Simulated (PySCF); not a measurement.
ZnH2, SMILES [ZnH2]. Heavy atoms are numbered as in [ZnH2:1]. Hydrogens are named by the atom that carries them.

The structure is a stationary point at PBE-D3(BJ)/def2-TZVPD. The isomer is the one that the SMILES or the coordinates give; other isomers of the formula were not compared.

Method: ωB97X/def2-TZVPD run with PySCF.

Mulliken values depend strongly on the basis, most of all with diffuse functions as here. ESP charges are fitted to the potential on shells at 1.4 to 2.0 van der Waals radii. Atomic charges (e), one atom of each kind:

```
atom        ESP fit  meta-Löwdin         IAO  Mulliken
----------  -------  -----------  ----------  --------
Zn1 (ZnH2)     0.63         0.90  (withheld)      0.01
H on Zn1      -0.32        -0.45  (withheld)     -0.01
```

**Question.** What belongs in the gaps? (The exact figures need the calculation; the answer reports its results.)

**Answer.** 
- Zn1 (ZnH2), IAO: 1.03
- H on Zn1, IAO: -0.51
